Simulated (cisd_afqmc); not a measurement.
Input (AFQMC/CISD/cc-pVDZ; cisd_afqmc is a phaseless AFQMC code with CISD trial states that reads the integrals written by the unnamed code):

Unnamed-code input:
```python
import cisd_afqmc

open("ham.yaml", "w").write("""\
crystal:
  periodic: [false, false, false]
  atoms:
    - {symbol: B, position_ang: [-0.58494325, -0.03732859, 0.15846727]}
    - {symbol: O, position_ang: [0.62683478, 0.28258977, -0.11180949]}
    - {symbol: H, position_ang: [-0.66591591, -1.45035143, -0.15623721]}
    - {symbol: H, position_ang: [-1.64360038, 0.37771915, 0.56066763]}
    - {symbol: H, position_ang: [0.21955426, -1.00144295, -0.30229088]}
basis:
  gaussian:
    orbitals: cc-pVDZ
magnetization: {spin_polarized: false}
correlation: {method: ccsd, electrons: outside_noble_gas, hamiltonian_folder: ham}
""")
rep = cisd_afqmc.dft("ham.yaml")
e_ccsd = rep["correlation"]["coupled_cluster"]["energy"]["hartree"]
out = cisd_afqmc.run("ham", e_ccsd, trial="CISD", walkers=2000, populations=1, threads=12, dt=0.005, steps=40, early=24, settle=10, least=100,
    cut=5e-5, rank_cut=2e-4, target=0.0004, seconds=1000, seed=4, memory=62639, gpu=True)
```

Output:

```
orbitals 41, occupied [6], factors 235 of 389, rank of the doubles 111 of 210
E(HF) = -101.210467
E(CCSD) on the cut factors = -101.531596, shift to the whole factors -0.000012
Energy of the trial state on the determinant = -101.531581
  tau behind 7.2 of longer steps, mean of the populations' last blocks
   2.0  -101.54272
   4.0  -101.54416
   6.0  -101.54301
   8.0  -101.54350
  10.0  -101.54327
  12.0  -101.54307
  14.0  -101.54277
  16.0  -101.54398
  18.0  -101.54255
  20.0  -101.54338
  22.0  -101.54393
blocks 100 (0 outliers left out), error by blocks joined: 1: 0.00012, 2: 0.00014, 4: 0.00017, 8: 0.00014
E(AFQMC/CISD) = -101.54336 +/- 0.00017
```
